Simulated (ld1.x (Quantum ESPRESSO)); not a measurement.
The numbers below are computed, except where a source is named.
# Hardness and transferability of assorted potentials

Generated with ld1.x 7.5 (TM, RRKJ, ultrasoft, PAW), atompaw 4.2 or ONCVPSP 4.0.1. The cutoff is in Ry: for ld1.x and atompaw files where the sum of valence levels is converged to 10 mRy in a Bessel basis, for ONCV files where the hardest occupied wave has 1 mHa per electron of residual kinetic energy. The error is the largest all-electron minus pseudo excitation energy over each file’s own four to seven test configurations (ionisations up to +4, promotions, holes and added fractions of an electron), all of which were solved. The labels leave out finer settings (local radius, basis sizes, second energies), which also bear on the numbers. Spin-polarised tests are not counted. The rows are a selection from randomly drawn settings: files with unsolved tests, undetermined cutoffs or missed reference levels are left out.

A true bound ghost makes a file unfit for plane-wave use even where its test errors are small: the radial tests pick states by their node count and pass the ghost by.

| element | potential | cutoff (Ry) | largest error (meV) | bound ghosts |
| --- | --- | --- | --- | --- |
| Mg | TM semilocal, PBE, scalar-relativistic, rc 1.85/2.70/2.75 (spd), local s, core correction yes, reference 3s1.5 3p0.5 | 6 | +5.4 | none |
| Cl | TM, PBE, scalar-relativistic, rc 0.95/1.45 (sp), local smoothed, core correction no, reference 3s2 3p5 | 120 | +327 | none |
| Ga | TM semilocal, LDA (PZ), scalar-relativistic, rc 2.00/1.70/2.05 (spd), local s, core correction no, reference 4s2 4p1 | 15 | +126 | none |
| Sn | PAW, PBE, non-relativistic, rc 2.25/2.05/1.90 (spd), local smoothed, core correction yes, reference 4d10 5s2 5p2 | 35 | -119 | none |
| Bi | TM, PBE, scalar-relativistic, rc 2.00/2.76/1.35 (spd), local s, core correction yes, reference 5d10 6s2 6p3 | 70 | -92 | none |
| Rn | TM, LDA (PZ), fully relativistic, rc 1.35/2.15/1.65 (spd), local d, core correction yes, reference 6s2 6p6 | 110 | -200 | s, p1/2, p3/2 |

Q: Fill in the row for Bi: TM, PBEsol, scalar-relativistic, rc 1.65/2.35/2.15 (spd), local p, core correction yes, reference 6s1.5 6p3.5.

A: cutoff 30 Ry, largest error -204 meV, bound ghosts: d.

Q: Fill in the row for Ga: TM, LDA (PZ), scalar-relativistic, rc 1.30/2.50 (sp), local smoothed, core correction yes, reference 4s2 4p0.

A: cutoff 45 Ry, largest error -97 meV, bound ghosts: none.

Q: Fill in the row for N: ultrasoft, LDA (PZ), scalar-relativistic, rc 0.95/1.25 (sp), local smoothed, core correction yes, reference 2s2 2p3.

A: cutoff 45 Ry, largest error -265 meV, bound ghosts: none.

Cost: 9 timed runs behind this needed 0.71 to 2.4 s of wall time each (median 1.7 s), on one thread (processor not recorded).
